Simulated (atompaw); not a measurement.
# Building the PAW (atompaw) potential for Nb (PBE, non-relativistic).

```
Element                 : niobium
Generator               : atompaw 4.2.0.5
Type                    : PAW
Functional              : PBE
Relativity              : non-relativistic
Frozen core             : [Ar] 3d10
Valence charge          : 13
Reference configuration : 4s2 4p6 4d3 5s0 5p0 (charge +2)
Partial waves           : 4s (bound): rc 1.40 bohr; 5s (bound, empty): rc 1.90 bohr; 4p (bound): rc 1.90 bohr; 5p (bound, empty): rc 2.30 bohr; 4d (bound): rc 2.75 bohr; 4d channel at -0.85 Ry: rc 2.75 bohr
Local potential         : bessel scheme, radius 2.45 bohr
Core correction         : smooth core density matched at 2.65 bohr
Augmentation charge     : sinc compensation charge, radius 2.65 bohr; PAW radius 2.75 bohr; waves and projectors: custom rrkj gramschmidtortho
```

All-electron outer shells of the reference configuration (PBE, non-relativistic, ld1.x):

```tsv
shell	level (eV)	outermost node (bohr)	outermost maximum (bohr)
3d	-217.22	–	0.33
4s	-72.91	0.54	1.05
4p	-51.31	0.55	1.13
4d	-19.38	0.55	1.44
5s	-16.45	1.42	2.78
5p	-12.10	1.58	3.28
```

(1) Estimate the cutoffs (Ry, on a coarse ladder) from which the occupation-weighted sum of valence levels, in a spherical-Bessel basis at the reference potential, stays within 10 and 1 mRy of its value at 400 Ry.

(2) What does a ghost test show?

(3) Is the overlap operator S = 1 + Σ q|β⟩⟨β| positive definite (Bessel basis up to 400 Ry)?

Results:

(1) 25 Ry and 40 Ry.

(2) No extra level below or beside the all-electron valence levels (s, p, d, f tested).

(3) Yes: its lowest eigenvalue is 0.10 (p channel).

The atompaw run behind this took 0.45 s of wall time on one thread (processor not recorded).
